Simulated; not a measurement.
`C=[N][SnH3]` and `C=[N][SnH2][CH3]` differ in one atom or group.

PBE0-D4/def2-TZVP geometries, multiplicity 1. Each molecule was computed in one conformer, which needn't be the lowest.

Elements past krypton have def2 core potentials.

| property | `C=[N][SnH3]` |
| --- | --- |
| LUMO energy (ωB97M-V/def2-TZVPP) / eV | 1.33 |
| LUMO energy (PBE0/def2-TZVPP) / eV | -0.54 |
| size of the dipole moment (ωB97M-V/def2-TZVPP) / D | 1.44 |
| HOMO–LUMO gap (ωB97M-V/def2-TZVPP) / eV | 10.38 |
| LUMO energy (PBE/def2-TZVPP) / eV | -1.71 |
| HOMO energy (B3LYP/def2-TZVPP) / eV | -6.59 |

Problem. Give the same properties after the change, and the shifts. (Estimate.)

Solution. The calculation gave: 
```tsv
property	`C=[N][SnH2][CH3]`	shift
LUMO energy (ωB97M-V/def2-TZVPP) / eV	1.48	0.15
LUMO energy (PBE0/def2-TZVPP) / eV	-0.42	0.12
size of the dipole moment (ωB97M-V/def2-TZVPP) / D	1.40	-0.04
HOMO–LUMO gap (ωB97M-V/def2-TZVPP) / eV	10.35	-0.03
LUMO energy (PBE/def2-TZVPP) / eV	-1.57	0.14
HOMO energy (B3LYP/def2-TZVPP) / eV	-6.41	0.18
```

With PBE0 the HOMO rises by 0.19 eV and the LUMO rises by 0.12 eV, so the gap narrows by about 0.07 eV. PBE moves the HOMO by 0.19 eV and ωB97M-V by 0.17 eV. Dipoles are sizes alone; their direction can turn.

B3LYP here is the variant with VWN-RPA as its local correlation; programs differ in this.

Positive LUMOs are unbound, so they and the gaps depend on the basis.

Wall times of runs on species here (8 to 11 atoms): PBE0-D4/def2-TZVPP single point (2 runs), 2.4 to 2.9 s each on 2 to 4 threads; B97M-V/def2-TZVPP single point, 11 s on 2 threads; PBE0-D4/def2-TZVP relaxation (2 runs), 22 to 34 s each on 2 to 4 threads; PBE0-D4/def2-TZVP vibrational analysis, 1.8 min on 2 threads. They ran on Arm Neoverse V1 or Arm Neoverse V2. The hosts were shared, and the program was a development build.
